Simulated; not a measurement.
Program: an electronic-structure code. Geometries: PBE0-D4/def2-TZVP. ΔE: electronic, gas phase. CBS: MP2 limit from def2 TZ/QZ plus the TZ coupled-cluster correction, frozen cores. This one scheme is used for every species. Each species was taken in one conformer, which may not be the lowest.

Consider the silylene formation by 1,1-elimination: `BC[SiH](N)Cl` → `BC` + `N[Si]Cl`.

```
       species  CCSD(T)/CBS(def2) energy (Eh)
`BC[SiH](N)Cl`                     -870.70484
          `BC`                      -65.83255
     `N[Si]Cl`                     -804.81589
```

Work out ΔE.

ΔE = (-65.83255) + (-804.81589) − (-870.70484) = 0.05640 Eh = +148.1 kJ/mol.

Largest T1 diagnostic among the species: 0.013.

The D4 term adds +18.5 kJ/mol with B3LYP and +10.3 kJ/mol with PBE0; it sums over pairs of atoms, weighted by their polarisabilities, and B3LYP, whose exchange is more repulsive, gets the larger term. In def2-TZVPP, CCSD(T) changes the Hartree–Fock value by +12.0 kJ/mol (the triples alone add +1.8 kJ/mol) and MP2 changes it by +27.5 kJ/mol. From PBE to PBE0 (25 % exact exchange), in def2-TZVPP and without D4, ΔE moves by +17.3 kJ/mol.

B3LYP here is the variant with VWN-RPA as its local correlation; programs differ in this.

Wall-clock times of runs on species here (5 to 12 atoms): PBE0-D4/def2-TZVPP single point (3 runs), 1.2 to 3.2 s each on 2 to 4 threads; PBE0-D4/def2-TZVP vibrational analysis (2 runs), 27 to 38 s each on 2 threads. The processor was Arm Neoverse V2 (where recorded). Some hosts were shared, so the times are rough. The program was a development build.
